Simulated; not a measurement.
Reactions of CH₇AlO₂Si, SMILES `C[SiH](O)[AlH][OH]`.

Isolated molecules relaxed with PBE0-D4/def2-TZVP; ΔE leaves out vibrations. CBS: MP2 limit from def2 TZ/QZ plus the TZ coupled-cluster correction, frozen cores. This one scheme is used for every species, atoms too. For atomizations the MP2-based limit and the directly extrapolated one differ by several kJ/mol either way, and by 10 to 25 for some Ge, Se and Sn compounds, so smaller differences from it don't rank the levels. Open shells (•) are unrestricted, without spin–orbit coupling. Spin–orbit coupling would lower the free atoms: a little for Al, C, O, Si. Bonds to Ge are less sure, by a few kJ/mol each and by 10 to 20 or more in all where they break to atoms, as the def2 sets lack core-valence functions. Scalar relativity is left out up to krypton. Each species was taken in one conformer, which may not be the lowest. Close contacts that the SMILES don't draw, and that count in the energies: Al···S 2.63 Å in `C[SiH](S)[AlH][OH]`.

Order these by ΔE at CCSD(T)/CBS, lowest first. (An estimate is asked.)
A. `C[SiH](O)[AlH][OH]` → Al• + C• + 7 H• + 2 O• + Si•
B. `C[SiH](O)[AlH][OH]` + H₂S → `C[SiH](O)S` + `[OH][AlH2]`
C. `C[SiH](O)[AlH][OH]` + HCl → `[OH][AlH][Cl]` + `C[SiH2]O`
D. `C[SiH](O)[AlH][OH]` + H₂O → `C[SiH](O)O` + `[OH][AlH2]`
E. `C[SiH](O)[AlH][OH]` + CH₄ → `C[SiH](C)[AlH][OH]` + H₂O
F. `C[SiH](O)[AlH][OH]` + `[OH][GeH2][SH]` → `C[S][GeH2][OH]` + `[OH][AlH][SiH2]O`
G. `C[SiH](O)[AlH][OH]` + `BO` → `B[O][AlH][OH]` + `C[SiH2]O`
H. `C[SiH](O)[AlH][OH]` + H₂S → `C[SiH](S)[AlH][OH]` + H₂O

C (-44.4 kcal/mol), G (-37.1 kcal/mol), D (-30.9 kcal/mol), B (-21.3 kcal/mol), H (+4.5 kcal/mol), F (+14.8 kcal/mol), E (+20.7 kcal/mol), A (+1020.6 kcal/mol).

Largest T1 diagnostic: 0.018, for Al•.

Wall-clock times of runs on species here (2 to 14 atoms): PBE0-D4/def2-TZVP relaxation (17 runs), 0.6 s to 5.6 min each; PBE0-D4/def2-TZVP vibrational analysis (15 runs), 0.8 s to 3.3 min each. They ran on 2 to 4 threads of various Arm Neoverse and Intel Xeon processors (where recorded). Some hosts were shared, and the program was a development build.
